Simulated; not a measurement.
Coupled-cluster diagnostics for MoS₃⁻ (the lowest doublet isomer of a short search).

Geometry of the doublet (PBE0-D4/def2-SVPD):

```xyz
4

Mo    0.001    0.001    0.001
S    -0.520    2.009   -0.584
S     1.630   -1.019   -0.976
S    -1.112   -0.991    1.559
```

In the def2 sets Mo takes a core potential; there is no spin–orbit coupling. Correlated methods freeze 15 core orbitals; core or outer-core shells of Mo are correlated, in sets that lack core-valence functions. In CCSD on the charge -1 doublet the largest single amplitude is 0.18, so its Hartree–Fock determinant may place the open shell otherwise than the density functionals do. The structure comes from a short search, and lower isomers may exist.

Geometry of the charge -1 quartet (PBE0-D4/def2-SVPD):

Cartesian coordinates in Å:
```
Mo 0.097 0.002 -0.093
S -0.522 0.652 -2.069
S 2.035 -0.629 0.652
S -1.610 -0.025 1.510
```

Task: Estimate the CCSD(T) correlation energy, the shares of MP2 and (T), T1 and the reference's ⟨S²⟩ for: charge -1, doublet, own geometry in def2-SVPD; charge -1, quartet, own geometry in def2-SVPD; and the rough time on 4 threads of Arm Neoverse V2 on a shared host.

Result: 
```json
{"state": "charge -1, doublet, own geometry", "basis": "def2-SVPD", "correlation (eV)": "-22.892", "MP2 share (%)": "92.3", "(T) share (%)": "6.4", "T1": "0.059", "⟨S²⟩ (pure)": "1.74 (0.75)", "wall time": "29 s", "remarks": "large T1 (0.059), spin-contaminated (⟨S²⟩ 1.74)"}
{"state": "charge -1, quartet, own geometry", "basis": "def2-SVPD", "correlation (eV)": "-21.778", "MP2 share (%)": "93.2", "(T) share (%)": "6.1", "T1": "0.041", "⟨S²⟩ (pure)": "3.99 (3.75)", "wall time": "31 s", "remarks": "spin-contaminated (⟨S²⟩ 3.99)"}
```
Customary marks for T1 are 0.02 (closed shells), 0.045 (open shells) and about 0.05 (3d metals). T1 exceeds 0.02 in 2 of 2 rows and 0.045 in 1; the higher it lies, the less the single-reference result can be trusted.
